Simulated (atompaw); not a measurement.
Pseudopotential generation for boron: PAW (atompaw), PBE, scalar-relativistic.

| Property | Result |
| --- | --- |
| Element | B (Z = 5) |
| Generator | atompaw 4.2.0.5 |
| Type | PAW |
| Functional | PBE |
| Relativity | scalar-relativistic |
| Frozen core | [He] |
| Valence charge | 3 |
| Reference configuration | 2s2 2p1 |
| Partial waves | 2s (bound); 2s channel at 2.05 Ry; 2p (bound); 2p channel at 4.5 Ry; 3d channel at -0.05 Ry; 3d channel at 1.15 Ry |
| Local potential | troulliermartins scheme with l = 3 at 0 Ry, radius 1.55 bohr |
| Core correction | smooth core density matched at 1.25 bohr |
| Augmentation charge | sinc compensation charge, radius 2.15 bohr; PAW radius 2.20 bohr; waves and projectors: bloechl |

Results:

- Cutoffs needed: 15 Ry and 25 Ry (the cutoffs (Ry, on a coarse ladder) from which the occupation-weighted sum of valence levels, in a spherical-Bessel basis at the reference potential, stays within 10 and 1 mRy of its value at 400 Ry)
- Ghost test: no extra level below or beside the all-electron valence levels (s, p, d, f tested) (spherical-Bessel basis up to 400 Ry, 20 bohr box)
- Lowest eigenvalue of the overlap operator: 0.00 (d channel)
- Overlap eigenvalues printed by atompaw (projector basis): 0.0309, 0.177, 0.826, 1.2, 5.35, 5.83
- Share of each valence orbital outside the PAW sphere: 2s 32 %, 2p 44 %

Generation and tests took about 0.88 s on one core of a shared server CPU.
